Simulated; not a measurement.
Results of a calculation; reference values are marked as such.
Ru, 44 electrons, occupied as [Kr] 4d7.5 5s0.5 (fractional occupations, a model configuration). Level of theory: Dirac Kohn-Sham, exchange-only LDA, spin-unpolarised, spherical densities, finite nucleus; open shells fill j = l - 1/2 first; Fermi nuclear charge, rms radius 4.4809 fm (a radial shooting solver on a logarithmic mesh with Libxc functionals).

Normalised radial functions P(r) = r R(r) (large component), r in bohr:

```
   r/bohr * 5p1/2 (the largest magnitude, 0.407, reaches the edge; | marks zero)
 0.001338                             *
 0.001571                             *
 0.001829                             *
 0.002146                             *
 0.002518                             *
 0.002955                             *
 0.003468                             *
  0.00407                             *
 0.004738                             *
  0.00556                             *
 0.006524                             *
 0.007656                             *
 0.008985                             *
  0.01054                             *
  0.01227                             |*
   0.0144                             |*
   0.0169                             |*
  0.01984                             |*
  0.02328                             |*
  0.02732                             | *
   0.0318                             | *
  0.03732                             | *
   0.0438                             |  *
  0.05139                             |  *
  0.06031                             |   *
  0.07021                             |   *
   0.0824                             |   *
  0.09669                             |  *
   0.1135                             | *
   0.1332                             |*
   0.1563                            *|
   0.1819                           * |
   0.2135                         *   |
   0.2505                        *    |
    0.294                       *     |
    0.345                        *    |
   0.4049                          *  |
   0.4713                             *
   0.5531                             |   *
   0.6491                             |      *
   0.7617                             |        *
   0.8939                             |        *
    1.041                             |       *
    1.221                             |   *
    1.433                            *|
    1.682                      *      |
    1.973                 *           |
    2.316           *                 |
    2.696       *                     |
    3.164    *                        |
    3.713  *                          |
    4.357  *                          |
    5.113   *                         |
        6     *                       |
    6.985        *                    |
    8.197           *                 |
    9.619               *             |
    11.29                  *          |
    13.25                     *       |
    15.55                        *    |
     18.1                          *  |
    21.24                           * |
    24.92                            *|
```

5p1/2 (empty): eigenvalue -0.318 eV, 3 radial nodes at r = 0.147, 0.469, 1.39 bohr, <r> = 6.26 bohr, 90 % of the charge inside 10.5 bohr.

Run time: the run behind this took 0.18 s of wall time on one thread (processor not recorded).
